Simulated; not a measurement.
Species: Re3+. Configuration: [Xe] 4f14 5d4.

Calculated with a radial shooting solver on a logarithmic mesh with Libxc functionals: Dirac Kohn-Sham, BLYP, spin-unpolarised, spherical densities, finite nucleus; open shells fill j = l - 1/2 first; Fermi nuclear charge, rms radius 5.3698 fm.

Energy parts (Ry):
| part | energy |
|---|---|
| total | -33428.1856 |
| kinetic | 37784.9281 |
| electron-nucleus | -83455.2376 |
| Hartree | 12908.1875 |
| exchange-correlation | -666.0635 |

Orbitals (lengths in bohr, moments of r in powers of bohr; r(max) is where P^2 peaks):
orbital,occ.,eigenvalue (Ry),<r^2>,r(max),<r>
1s1/2,2,-5260.208,0.0004481,0.01124,0.01804
2s1/2,2,-913.2188,0.006819,0.06473,0.07559
2p1/2,2,-874.1527,0.004859,0.04802,0.06246
2p3/2,4,-768.3105,0.006056,0.05496,0.07053
3s1/2,2,-213.0494,0.04448,0.1822,0.1969
3p1/2,2,-195.5601,0.04075,0.1705,0.1870
3p3/2,4,-172.5765,0.04731,0.1847,0.2019
3d3/2,4,-143.1152,0.03659,0.1445,0.1765
3d5/2,6,-138.1254,0.03838,0.1484,0.1811
4s1/2,2,-46.13979,0.2193,0.4131,0.4405
4p1/2,2,-38.83565,0.2256,0.4124,0.4450
4p3/2,4,-33.47034,0.2605,0.4422,0.4785
4d3/2,4,-21.45932,0.2822,0.4381,0.4934
4d5/2,6,-20.46805,0.2952,0.4475,0.5048
5s1/2,2,-8.38935,1.201,0.9378,1.034
5p1/2,2,-6.17074,1.445,1.002,1.131
5p3/2,4,-5.35139,1.706,1.084,1.228
4f5/2,6,-5.34919,0.4115,0.4142,0.5756
4f7/2,8,-5.16437,0.4246,0.4190,0.5843
5d3/2,4,-2.44893,3.224,1.360,1.668
5d5/2,0,-2.36884,3.406,1.398,1.715
6s1/2,0,-2.16382,7.227,2.310,2.546
6p1/2,0,-1.67150,9.654,2.665,2.941
6p3/2,0,-1.55582,10.95,2.865,3.134

The highest occupied level is 5d3/2 at -33.319 eV. For comparison, the ionisation energy in NIST's Atomic Spectra Database is 39 eV (theoretical). In exact Kohn-Sham theory the highest level is minus the ionisation energy, but local and semilocal functionals leave it too shallow, through self-interaction and a potential that decays too fast; potentials with the right tail come closer. Summed over all electrons, <r^2> = 36.50 bohr^2, which gives a Langevin (diamagnetic) susceptibility term of -28.9 x 10^-6 cm^3/mol. The electron density at the nucleus is 1.547e+06 e/bohr^3.

Beside tabulated values, note that spin-unpolarised runs miss the spin-polarisation part of the exchange energy of open shells.

Cost: the run behind this took 0.14 s (wall time) on one thread (processor not recorded).
